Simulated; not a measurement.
All-electron atom: Ts in [Rn] 5f14 6d10 7s2 7p5 (a chosen configuration; the ground configuration is not known).

Calculated with a radial shooting solver on a logarithmic mesh with Libxc functionals: Dirac Kohn-Sham, LDA (Slater exchange, Perdew-Wang correlation), spin-unpolarised, spherical densities, point nucleus; open shells are shared between the two j in proportion to 2j + 1.

Energy parts (hartree):
total: -53812.0758
kinetic: 84967.6406
electron-nucleus: -156772.0246
Hartree: 18741.8780
exchange-correlation: -749.5699

Orbitals (lengths in bohr, moments of r in powers of bohr; <r^-3> diverges for s and p1/2; r(max) is where P^2 peaks):
| orbital | occ. | eigenvalue (hartree) | <r^-3> | <1/r> | <r^2> | r(max) |
|---|---|---|---|---|---|---|
| 1s1/2 | 2 | -8046.813 | - | 222.2 | 0.0001164 | 0.004497 |
| 2s1/2 | 2 | -1675.127 | - | 60.52 | 0.001644 | 0.03122 |
| 2p1/2 | 2 | -1622.479 | - | 59.86 | 0.001043 | 0.01966 |
| 2p3/2 | 4 | -1101.891 | 87960 | 30.30 | 0.002199 | 0.03282 |
| 3s1/2 | 2 | -453.2980 | - | 20.56 | 0.01108 | 0.09112 |
| 3p1/2 | 2 | -430.5888 | - | 20.29 | 0.009663 | 0.08273 |
| 3p3/2 | 4 | -303.4940 | 24440 | 12.42 | 0.01571 | 0.1081 |
| 3d3/2 | 4 | -273.3652 | 4445 | 12.32 | 0.01143 | 0.08129 |
| 3d5/2 | 6 | -253.2649 | 2833 | 11.32 | 0.01292 | 0.08724 |
| 4s1/2 | 2 | -132.7207 | - | 8.575 | 0.04996 | 0.2026 |
| 4p1/2 | 2 | -122.0836 | - | 8.397 | 0.04847 | 0.1974 |
| 4p3/2 | 4 | -85.30504 | 7315 | 5.739 | 0.07250 | 0.2435 |
| 4d3/2 | 4 | -70.50222 | 1314 | 5.574 | 0.06821 | 0.2294 |
| 4d5/2 | 6 | -64.96252 | 803.8 | 5.213 | 0.07476 | 0.2407 |
| 4f5/2 | 6 | -45.59490 | 222.0 | 5.008 | 0.06298 | 0.1952 |
| 4f7/2 | 8 | -43.94080 | 199.0 | 4.874 | 0.06581 | 0.1999 |
| 5s1/2 | 2 | -36.36378 | - | 3.939 | 0.1901 | 0.4017 |
| 5p1/2 | 2 | -31.62335 | - | 3.799 | 0.1967 | 0.4051 |
| 5p3/2 | 4 | -20.69648 | 2168 | 2.773 | 0.2891 | 0.4899 |
| 5d3/2 | 4 | -14.32284 | 357.5 | 2.578 | 0.3194 | 0.5025 |
| 5d5/2 | 6 | -12.85448 | 213.9 | 2.427 | 0.3499 | 0.5250 |
| 6s1/2 | 2 | -7.61582 | - | 1.783 | 0.7453 | 0.7807 |
| 6p1/2 | 2 | -5.82464 | - | 1.660 | 0.8356 | 0.8148 |
| 5f5/2 | 6 | -5.22099 | 46.52 | 2.091 | 0.4446 | 0.5520 |
| 5f7/2 | 8 | -4.88490 | 41.04 | 2.036 | 0.4655 | 0.5637 |
| 6p3/2 | 4 | -3.26760 | 479.6 | 1.230 | 1.306 | 1.003 |
| 6d3/2 | 4 | -1.25312 | 58.00 | 0.9995 | 1.945 | 1.149 |
| 6d5/2 | 6 | -1.02266 | 32.85 | 0.9296 | 2.220 | 1.214 |
| 7s1/2 | 2 | -0.91066 | - | 0.7087 | 3.900 | 1.670 |
| 7p1/2 | 1.66667 | -0.47079 | - | 0.5930 | 5.488 | 1.886 |
| 7p3/2 | 3.33333 | -0.18249 | 43.48 | 0.4007 | 11.35 | 2.578 |

The highest occupied level is 7p3/2 at -4.966 eV. Summed over all electrons, <r^2> = 98.32 bohr^2, which gives a Langevin (diamagnetic) susceptibility term of -77.9 x 10^-6 cm^3/mol. The density falls to 0.001 e/bohr^3 at r = 4.91 bohr.

The run behind this took 0.24 s of wall time on one thread (processor not recorded).
